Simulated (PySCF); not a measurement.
(Me)2Hf(OSiH2)2O, C2H10HfO3Si2 (singlet state).
Bonds: Hf1–C2, Hf1–C3, Hf1–O4, Hf1–O8, O4–Si5, Si5–O6, O6–Si7, Si7–O8. Hydrogens: H9, H10, H11 on C2; H12, H13, H14 on C3; H15, H16 on Si5; H17, H18 on Si7.

Method: PBE0-D3(BJ)/def2-SVP geometry optimisation, gas phase, def2 core potentials past Kr (PySCF 2.14.0); density fitting, grid level 1; the optimiser is geomeTRIC in internal coordinates, started from a GFN1-xTB structure with every atom displaced at random (about 0.03 Å).

Step 1: E = -25420.7297 eV
```
atom  x, y, z in Å  |  force x, y, z in eV/Å
Hf1    -0.1597    0.5519    0.0318   -0.307   0.049  -0.049
C2     -0.5275    1.8036   -1.6977    0.016   0.271  -0.278
C3     -0.7894    1.7985    1.6938   -0.017   0.225   0.720
O4      1.8206    0.2433    0.1272   -0.722  -0.107  -0.048
Si5     2.2198   -1.3543    0.0790    0.520  -0.395   0.061
O6      0.7872   -2.2173   -0.0020   -0.023   0.276   0.034
Si7    -0.8662   -2.4302   -0.0890   -0.327  -0.233  -0.101
O8     -1.5142   -0.9057   -0.0968    0.658   0.085   0.105
H9     -1.6028    1.8618   -1.9369    0.008  -0.056  -0.076
H10    -0.1795    2.8321   -1.4932    0.062   0.024  -0.032
H11     0.0245    1.4308   -2.5791   -0.089   0.060  -0.073
H12     0.0083    2.5176    1.9497    0.027   0.117  -0.028
H13    -0.9517    1.2003    2.6137    0.003  -0.022  -0.101
H14    -1.7192    2.3726    1.5360    0.011  -0.032  -0.141
H15     3.0038   -1.6694   -1.1489    0.022  -0.025   0.095
H16     2.9147   -1.7280    1.3429    0.037  -0.088  -0.103
H17    -1.3187   -3.1792    1.1171    0.052  -0.051  -0.089
H18    -1.2062   -3.1116   -1.3700    0.069  -0.099   0.104
```

Step 2: E = -25420.8191 eV
```
atom  x, y, z in Å  |  force x, y, z in eV/Å
Hf1    -0.1726    0.5632    0.0359   -0.552   0.636  -0.154
C2     -0.5355    1.8413   -1.7481    0.113  -0.191   0.119
C3     -0.7984    1.8323    1.7517    0.085  -0.269   0.089
O4      1.7900    0.2109    0.1320   -0.438  -0.193   0.004
Si5     2.2365   -1.3834    0.0872    0.101  -0.262  -0.118
O6      0.7938   -2.2282    0.0028   -0.083   0.063   0.041
Si7    -0.8621   -2.4527   -0.0868   -0.045  -0.152  -0.072
O8     -1.5014   -0.9192   -0.0896    0.660   0.037   0.104
H9     -1.6119    1.8966   -1.9967    0.081  -0.020   0.005
H10    -0.1808    2.8686   -1.5475    0.014   0.021  -0.008
H11     0.0094    1.4737   -2.6403   -0.100   0.050   0.067
H12    -0.0101    2.5589    2.0004    0.098   0.152   0.010
H13    -0.9585    1.2240    2.6663   -0.013   0.051  -0.124
H14    -1.7313    2.3965    1.5712    0.018  -0.057  -0.079
H15     3.0244   -1.7024   -1.1418   -0.023   0.062   0.138
H16     2.9443   -1.7842    1.3330    0.020   0.019  -0.037
H17    -1.3054   -3.2245    1.1117    0.029   0.048  -0.105
H18    -1.1868   -3.1543   -1.3636    0.035   0.006   0.118
```

Question: Estimate the geometry and energy of step 3. (The exact step hangs on the optimiser's Hessian estimate; all steps are aligned on step 2, rigid shifts and turns removed.)

Answer: E = -25420.8749 eV, largest force 0.682 eV/Å
```
atom  x, y, z in Å  |  force x, y, z in eV/Å
Hf1    -0.1957    0.5905    0.0353   -0.400   0.546  -0.080
C2     -0.5382    1.8549   -1.7495    0.076  -0.075  -0.030
C3     -0.7931    1.8462    1.7656    0.178  -0.108  -0.026
O4      1.7354    0.1847    0.1323    0.152  -0.233   0.046
Si5     2.2384   -1.4005    0.0907   -0.322  -0.047  -0.131
O6      0.7941   -2.2327    0.0038   -0.023  -0.286   0.024
Si7    -0.8587   -2.4612   -0.0885    0.206   0.033  -0.013
O8     -1.4759   -0.9154   -0.0836    0.311  -0.240   0.052
H9     -1.6124    1.9083   -2.0052    0.033   0.040   0.027
H10    -0.1776    2.8821   -1.5538   -0.033   0.013  -0.010
H11    -0.0033    1.4916   -2.6478   -0.037   0.012   0.060
H12    -0.0119    2.5899    2.0083   -0.041   0.014   0.005
H13    -0.9527    1.2310    2.6712   -0.035   0.065  -0.020
H14    -1.7302    2.3930    1.5579   -0.019  -0.014   0.011
H15     3.0354   -1.7107   -1.1288    0.008   0.091   0.046
H16     2.9559   -1.8120    1.3240    0.025   0.084   0.039
H17    -1.2942   -3.2439    1.1000   -0.044   0.058  -0.016
H18    -1.1713   -3.1788   -1.3541   -0.036   0.047   0.016
```

The energy changes by -0.0558 eV. The first-order estimate −F·Δx gives -0.0874 eV and the mean of the old and new forces, exact on a quadratic surface, -0.0559 eV. The step makes an angle of 54° with the force vector and moves no atom by more than 0.061 Å.

The cost below is that of the whole optimisation. On one thread of an Arm Neoverse V1, no GPU, shared host with 32 logical CPUs at a one-minute load of 17, this took 11 min of wall time and 0.83 GiB of memory at its peak.
